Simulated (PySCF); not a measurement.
**Successive ionisation energies of einsteinium**

Calculated with PySCF 2.14, two-component X2C-1e (Gaussian nucleus, no Breit or QED terms), each ion in its own even-tempered basis; GMP2 freezes the deep shells of the larger ions and drops the highest virtual spinors; eV.

```csv
ion,configuration,GHF (spin-free),GHF (screened spin-orbit),GMP2 (screened spin-orbit),NIST,kind
Es(65+),[Ar] 3d10 4s2 4p4,4723.1,4614.8,4615.7,4620 ± 30,theoretical
Es(66+),[Ar] 3d10 4s2 4p3,4832.1,4698.4,4699.4,4700 ± 40,theoretical
Es(67+),[Ar] 3d10 4s2 4p2,4910.4,5241.9,5243.5,5260 ± 40,theoretical
Es(68+),[Ar] 3d10 4s2 4p1,4993.2,5340.3,5340.9,5350 ± 50,theoretical
Es(69+),[Ar] 3d10 4s2,5565.6,5563.3,5566.4,5600 ± 50,theoretical
Es(70+),[Ar] 3d10 4s1,5655.7,5653.4,5654.8,5690 ± 60,theoretical
Es(71+),[Ar] 3d10,9073.4,8963.6,8965.1,8960 ± 60,theoretical
Es(72+),[Ar] 3d9,9250.1,9142.9,9144.4,9140 ± 70,theoretical
Es(73+),[Ar] 3d8,9440.7,9332.2,9333.3,9330 ± 90,theoretical
Es(74+),[Ar] 3d7,9632.7,9534.0,9534.2,9530 ± 90,theoretical
Es(75+),[Ar] 3d6,9813.9,9726.2,9725.9,9720 ± 100,theoretical
Es(76+),[Ar] 3d5,10066.2,9912.9,9912.7,9910 ± 110,theoretical
```

**Question.** Where is the largest relative jump?

**Answer.** From Es(70+) to Es(71+): 5654.8 to 8965.1 eV, where the electron removed from [Ar] 3d10 comes from a deeper shell or subshell.
